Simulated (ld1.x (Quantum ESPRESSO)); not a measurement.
# Pseudopotential generation for Ag: RRKJ, PW91, scalar-relativistic.

ld1.x (Quantum ESPRESSO) 7.5 input, shortened:

```
&input
   title='Ag', zed=47., rel=1, dft='PW91', iswitch=3,
   config='[Kr] 4d10 5s0 5p1'
 /
 &inputp
   pseudotype=2, tm=.false., lloc=0,
   nlcc=.false.
 /
3
5P  2  1   1.00   0.00  3.75  3.75  0.0
4D  3  2  10.00   0.00  1.85  1.85  0.0
5S  1  0   0.00   0.00  2.60  2.60  0.0
 &test
   configts(1)='4d10 5s0 5p1'
 /
```

All-electron outer shells of the reference configuration (PW91, scalar-relativistic, ld1.x):

| shell | level (eV) | outermost node (bohr) | outermost maximum (bohr) |
| --- | --- | --- | --- |
| 4s | -97.14 | 0.44 | 0.82 |
| 4p | -60.66 | 0.44 | 0.87 |
| 4d | -9.49 | 0.43 | 1.04 |
| 5s | -5.81 | 1.11 | 2.43 |
| 5p | -1.70 | 1.25 | 3.53 |

(1) Estimate the cutoffs (Ry, on a coarse ladder) from which the occupation-weighted sum of valence levels, in a spherical-Bessel basis at the reference potential, stays within 10 and 1 mRy of its value at 400 Ry.

(2) Does the potential have ghost states?

(3) Which valence shell sets the plane-wave cutoff?

(4) Tests: 4d10 5s1 5p0; 4d10 5s0 5p0; 4d9 5s0 5p0; 4d9 5s1 5p0; 4d10 5s0.5 5p0; 4d9 5s1 5p1; 4d7 5s0 5p0. Which has the largest error in its energy relative to the reference configuration, and how large is it?

Answers

(1) 50 Ry and 60 Ry.

(2) No extra level below or beside the all-electron valence levels (p, d, s, f tested).

(3) 4d: its level needs 50 Ry to come within 1 mRy, against 6 Ry for 5p.

(4) 4d7 5s0 5p0, with -1250 meV (all-electron minus pseudo) on +114.19 eV.

Cost: the run behind this took 2.1 s (wall time) on one thread (processor not recorded).
